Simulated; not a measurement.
Reactions of CH6BFOSi, SMILES `CB(F)O[SiH3]`.

Calculated with an electronic-structure code (gas phase, PBE0-D4/def2-TZVP geometries, no zero-point term in ΔE). CCSD(T)/CBS is the MP2 limit (def2-TZVPP, def2-QZVPP) plus CCSD(T) − MP2 in def2-TZVPP, frozen cores. This one scheme is used for every species. Double bonds are as drawn, so ΔE can hold a change between cis and trans. DFT in def2-TZVPP. Elements past krypton have def2 core potentials. For I, In outer-core shells are correlated without core-valence functions, which leaves a few kJ/mol of doubt a bond. Each species was taken in one conformer, which may not be the lowest.

| reaction | HF/CBS(def2) (kJ/mol) | r2SCAN-D4 (kJ/mol) | PBE0-D4 (kJ/mol) |
| --- | --- | --- | --- |
| `CB(F)O[SiH3]` + NH₃ → `CB(N)O[SiH3]` + H–F | 59 | 45 | 37 |
| `CB(F)O[SiH3]` + `O[SiH](F)S` → `OB(F)O[SiH3]` + `C[SiH](F)S` | -13 | -14 | -18 |
| `CB(F)O[SiH3]` + HI → `CB(F)I` + silanol | 99 | 79 | 76 |
| `CB(F)O[SiH3]` + `OPS` → `OP([SiH3])S` + `CB(O)F` | 108 | 68 | 58 |
| `CB(F)O[SiH3]` + H–F → `FB(F)O[SiH3]` + CH₄ | -159 | -141 | -132 |
| `CB(F)O[SiH3]` → `CB(F)[SiH2]O` | 205 | 180 | 172 |
| `CB(F)O[SiH3]` + `BNC` → `BN(C)B(C)F` + silanol | 71 | 61 | 59 |
| `CB(F)O[SiH3]` + `[CH3][In]([NH2])[Cl]` → `CB(C)F` + `[NH2][In]([Cl])[O][SiH3]` | 89 | 88 | 91 |
| `CB(F)O[SiH3]` + `C/C=C/S` → `CB(S)O[SiH3]` + `C/C=C\F` | 122 | 110 | 107 |

(1) Give the CCSD(T)/CBS values in the same order. (Estimate.)

Largest T1 diagnostic: 0.014, for `[NH2][In]([Cl])[O][SiH3]`.

Results:

(1) The calculation gave: 38, -12, 78, 76, -131, 181, 56, 86, 116 kJ/mol.

Wall times of runs on species here (2 to 14 atoms): PBE0-D4/def2-TZVPP single point (24 runs), 0.15 to 6 s each; PBE0-D4/def2-TZVP vibrational analysis (22 runs), 1.2 s to 4.3 min each. They ran on 2 to 4 threads of various AMD EPYC and Arm Neoverse processors (where recorded). Some hosts were shared with other jobs. The program was a development build.
